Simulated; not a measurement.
Gas-phase electronic energies from the program, PBE0-D4/def2-TZVP geometries. CCSD(T)/CBS adds triple-zeta CCSD(T) − MP2 to the extrapolated MP2 energy (def2 sets, frozen cores). Functionals use def2-TZVPP. For Ge, Se outer-core shells are correlated without core-valence functions, which leaves a few kJ/mol of doubt a bond. Scalar relativity is left out up to krypton. One conformer a species, not always the lowest. Close contacts that the SMILES don't draw, and that count in the energies: Cl···Al 2.60 Å in `O[B]([AlH2])CCl`.

Consider the redistribution: `[AlH2][Se][SiH3]` + `O[B]([GeH3])CCl` → `O[B]([AlH2])CCl` + `[SiH3][Se][GeH3]`.

`[AlH2][Se][SiH3]`:

Z-matrix (Å, degrees):
```
Si
Se 1 2.284
H 1 1.484 2 111.0
H 1 1.484 2 111.1 3 -121.7
H 1 1.484 2 106.5 3 119.1
Al 2 2.311 1 94.8 3 60.9
H 6 1.579 2 117.5 1 180.0
H 6 1.583 2 118.3 1 -0.0
```

`O[B]([GeH3])CCl`:

Z-matrix (Å, degrees):
```
Ge
B 1 2.083
H 1 1.541 2 110.6
H 1 1.535 2 113.8 3 -121.1
H 1 1.546 2 109.9 3 117.9
C 2 1.578 1 122.4 3 64.5
O 2 1.351 1 121.5 3 -116.1
Cl 6 1.797 2 103.6 1 73.6
H 6 1.089 2 115.0 1 -42.6
H 6 1.090 2 113.6 1 -170.3
H 7 0.961 2 114.4 1 -2.7
```

`O[B]([AlH2])CCl`:

```xyz
10

O    -1.892   -0.750    0.381
B    -0.666   -0.258    0.092
Al    0.541    0.386   -1.570
C     0.289   -0.052    1.359
Cl    1.841    0.595    0.671
H    -2.451   -0.867   -0.390
H     1.399   -0.663   -2.411
H     0.459    1.888   -2.100
H     0.544   -0.970    1.891
H    -0.065    0.690    2.077
```

`[SiH3][Se][GeH3]`:

```xyz
9

Si    0.736   -0.862   -1.270
Se    0.598    1.328   -0.674
Ge   -0.712    0.934    1.246
H     1.392   -1.662   -0.204
H     1.547   -0.911   -2.511
H    -0.614   -1.429   -1.524
H     0.050    0.015    2.214
H    -0.954    2.309    1.880
H    -2.041    0.278    0.843
```

```tsv
level	ΔE (kJ/mol)
PBE0-D4	72.6
PBE	71.7
MP2/def2-TZVPP	83.6
CCSD/CBS(def2)	82.4
```

Problem. What does CCSD(T)/CBS give? (Best estimate.)

Solution. The program gave: +81.3 kJ/mol. The listed levels differ from it by -8.7, -9.6, 2.3, 1.1 kJ/mol.

Largest T1 diagnostic among the species: 0.013.

CCSD(T)/CBS has its own doubt, a few kJ/mol and more with outer-core shells, so smaller differences from it don't rank the levels.

Wall times of runs on species here (8 to 11 atoms): PBE0-D4/def2-TZVPP single point (4 runs), 2.2 to 4.4 s each; PBE0-D4/def2-TZVP relaxation (4 runs), 11 to 77 s each; CCSD(T)/def2-TZVPP single point (4 runs), 62 s to 4.5 min each; PBE0-D4/def2-TZVP vibrational analysis (2 runs), 96 s to 2.5 min each. They ran on 2 to 4 threads of various Arm Neoverse and Intel Xeon processors. The hosts were shared, so the times are rough. The program was a development build.
